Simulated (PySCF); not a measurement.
Several orderings of computed values.

Species are written as SMILES; each is one conformer at its optimised geometry, gas phase (atoms past krypton carry core potentials, spin–orbit coupling is left out); the electronic structure was computed with PySCF and density fitting.

Dipoles, sizes and rotational constants follow the conformer. The torsions of the flexible species, by atom-mapped SMILES:
- `[CH2:1]=[C:2]([O:3][C:4]([CH3:5])=[O:6])[Se:7][CH3:8]`: C1–C2–O3–C4 2°, C2–O3–C4–C5 180°, C1–C2–Se7–C8 -1°
- `[CH3:1][C@@H:2]([Cl:3])[C:4]([Cl:5])=[Se:6]`: C1–C2–C4–Cl5 -63°
- `[OH:1][B:2]([OH:3])[GeH2:4][CH2:5][GeH3:6]`: O1–B2–Ge4–C5 28°, B2–Ge4–C5–Ge6 65°, H–O1–B2–O3 1°, H–O3–B2–O1 1°
- `[OH:1][B:2]([OH:3])[B:4]1[O:5][CH2:6][CH2:7][O:8]1`: O1–B2–B4–O5 -2°, H–O1–B2–O3 180°, H–O3–B2–O1 0°

Question: Rank by HOMO energy, highest first (CAM-B3LYP/def2-SVPD at PBE0-D3(BJ)/def2-SVP geometries).
A. `[SiH3][Cu]<-[S]1CCCC1`
B. `[GeH3][CH2][GeH2][B](O)O`
C. `OB(O)B1OCCO1`
D. `[F][Mo]([F])([F])([F])=[S]`
E. `C=C(OC(C)=O)[Se]C`
F. `C[C@@H](Cl)C(Cl)=[Se]`

Answer: A (-7.19 eV), E (-7.46 eV), F (-8.21 eV), B (-9.34 eV), C (-9.62 eV), D (-11.12 eV).

Question: Rank by electronic spatial extent ⟨r²⟩ about the centre of nuclear charge, highest first (CAM-B3LYP/def2-SVPD at PBE0-D3(BJ)/def2-SVP geometries).
A. `C=C(OC(C)=O)[Se]C`
B. `OB(O)B1OCCO1`
C. `C[C@@H](Cl)C(Cl)=[Se]`
D. `O[B](O)[GeH2][CH2][GeH3]`

Answer: A (1748 bohr²), D (1690 bohr²), C (1414 bohr²), B (1085 bohr²).

By how much do the two ends of that ranking differ?

By 663 bohr², between `C=C(OC(C)=O)[Se]C` and `OB(O)B1OCCO1`.

Question: Rank by smallest rotational constant, lowest first (PBE0-D3(BJ)/def2-SVP).
A. `C[C@@H](Cl)C(Cl)=[Se]`
B. `OB(O)B1OCCO1`
C. `S=[PH3]`
D. `BrC=C`
E. `C=C(OC(C)=O)[Se]C`
F. `[F][Mo]([F])([F])([F])=[S]`
G. `[BH3-]NC`
H. `[N]#[Ru-]([Cl])([Cl])([Cl])[Cl]`

Answer: E (0.605 GHz), H (0.712 GHz), A (0.777 GHz), B (1.020 GHz), F (1.880 GHz), D (3.863 GHz), C (7.308 GHz), G (7.865 GHz).

By how much do the two ends of that ranking differ?

By 7.260 GHz, between `[BH3-]NC` and `C=C(OC(C)=O)[Se]C`.

Question: Rank by dipole moment, highest first (CAM-B3LYP/def2-SVPD at PBE0-D3(BJ)/def2-SVP geometries).
A. `[GeH2]([B](O)O)[CH2][GeH3]`
B. `C(C)(OC([Se]C)=C)=O`
C. `[F][Mo]([F])([F])([F])=[S]`
D. `OB(O)B1OCCO1`

Answer: A (3.17 D), D (2.87 D), C (1.77 D), B (1.49 D).

Question: Rank by HOMO–LUMO gap, highest first (CAM-B3LYP/def2-SVPD at PBE0-D3(BJ)/def2-SVP geometries).
A. `C=C(OC(C)=O)[Se]C`
B. `O[B](O)[GeH2][CH2][GeH3]`
C. `[SiH3][Cu]<-[S]1CCCC1`
D. `[Se]=C(Cl)[C@H](Cl)C`

Answer: B (9.45 eV), A (8.09 eV), C (7.37 eV), D (6.11 eV).

By how much do the two ends of that ranking differ?

By 3.34 eV, between `O[B](O)[GeH2][CH2][GeH3]` and `C[C@@H](Cl)C(Cl)=[Se]`.

Question: Rank by lowest singlet excitation, highest first (TDDFT CAM-B3LYP/def2-SVPD at PBE0-D3(BJ)/def2-SVP geometries).
A. `C=C(OC(C)=O)[Se]C`
B. `OB(O)B1OCCO1`
C. `C[C@@H](Cl)C(Cl)=[Se]`
D. `[F][Mo]([F])([F])([F])=[S]`

Answer: B (6.85 eV), A (4.75 eV), D (3.44 eV), C (2.11 eV).

Give the two extremes of that set as wavelengths.

`C[C@@H](Cl)C(Cl)=[Se]`: 588 nm; `OB(O)B1OCCO1`: 181 nm.

Wall times: PBE0-D3(BJ)/def2-SVP geometry optimisation (8 runs, 5 to 16 atoms), 3.2 s to 4.4 min each; TDDFT CAM-B3LYP/def2-SVPD (6 runs, 6 to 18 atoms), 53 s to 7.6 min each. They ran on one thread of various Arm Neoverse and Intel Xeon processors (where recorded). The times give a sense of scale, and aren't a controlled comparison. Some hosts were shared with other jobs, which can slow a run.
